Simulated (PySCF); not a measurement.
Predicted microwave data (PBE0/pcSseg-1 in PySCF (dipole) on a GFN2-xTB geometry, gas phase) for one isomer of C5H10O4Si:

| Item | Value |
| --- | --- |
| Rotational constants | A = 3344, B = 437.0, C = 419.2 MHz |
| Dipole components | \|μa\| = 0.62 D, \|μb\| = 0.57 D, \|μc\| = 1.18 D |
| Inertial defect | -101.90 u·Å² |
| κ | -0.99 |

Question: Which structure is it? (One computed conformer of each.)
A. `[CH3:1][CH:2]([CH3:3])[O:4][C:5](=[O:6])[C:7](=[O:8])[O:9][SiH3:10]` with C1–C2–O4–C5 -83°, C2–O4–C5–O6 -1°, O4–C5–C7–O8 0°, C5–C7–O9–Si10 180°
B. `[CH3:1][CH2:2][CH2:3][O:4][C:5](=[O:6])[C:7](=[O:8])[O:9][SiH3:10]` with C1–C2–C3–O4 178°, C2–C3–O4–C5 87°, C3–O4–C5–O6 0°, O4–C5–C7–O8 -36°, C5–C7–O9–Si10 177°
C. `[CH3:1][C:2](=[O:3])[O:4][SiH:5]1[O:6][CH2:7][CH2:8][CH2:9][O:10]1` with C1–C2–O4–Si5 -179°, C2–O4–Si5–O6 -98°, O4–Si5–O6–C7 -143°, Si5–O6–C7–C8 47°, O6–C7–C8–C9 -60°, C7–C8–C9–O10 61°
D. `[CH3:1][CH2:2][C@:3]1([O:4][CH:5]=[O:6])[CH2:7][O:8][SiH2:9][O:10]1` with C1–C2–C3–O4 -62°, C2–C3–O4–C5 175°, C3–O4–C5–O6 5°

Answer: B. It is CCCOC(=O)C(=O)O[SiH3], a near-prolate asymmetric top, point group C1. The candidates at the same level (rigid rotor, commonest isotopes):

```json
{"SMILES": "CC(=O)O[SiH]1OCCCO1", "A (MHz)": "2833", "B (MHz)": "655.5", "C (MHz)": "610.0", "μa (D)": "2.70", "μb (D)": "0.96", "μc (D)": "1.49", "Δ (u·Å²)": "-120.81", "point group": "C1", "rotor": "near-prolate asymmetric top"}
{"SMILES": "CC[C@]1(OC=O)CO[SiH2]O1", "A (MHz)": "1573", "B (MHz)": "1154", "C (MHz)": "883.9", "μa (D)": "1.90", "μb (D)": "0.32", "μc (D)": "0.58", "Δ (u·Å²)": "-187.50", "point group": "C1", "rotor": "asymmetric top"}
{"SMILES": "CC(C)OC(=O)C(=O)O[SiH3]", "A (MHz)": "3203", "B (MHz)": "494.1", "C (MHz)": "458.0", "μa (D)": "0.52", "μb (D)": "0.02", "μc (D)": "0.10", "Δ (u·Å²)": "-77.06", "point group": "C1", "rotor": "near-prolate asymmetric top"}
{"SMILES": "CCCOC(=O)C(=O)O[SiH3]", "A (MHz)": "3344", "B (MHz)": "437.0", "C (MHz)": "419.2", "μa (D)": "0.62", "μb (D)": "0.57", "μc (D)": "1.18", "Δ (u·Å²)": "-101.90", "point group": "C1", "rotor": "near-prolate asymmetric top"}
```

`CC(C)OC(=O)C(=O)O[SiH3]` has B 13 % too high; `CC[C@]1(OC=O)CO[SiH2]O1` has B 164 % too high; `CC(=O)O[SiH]1OCCCO1` has B 50 % too high. No structure here is proved a minimum.

Run times: 4 timed runs behind this (PBE0/pcSseg-1 NMR shielding; inputs of 20 atoms) took 38 s to 2.1 min of wall time each, on one thread of Arm Neoverse V2 or Intel Xeon at 2.5 GHz (where recorded). Some hosts were shared with other jobs, which can slow a run.
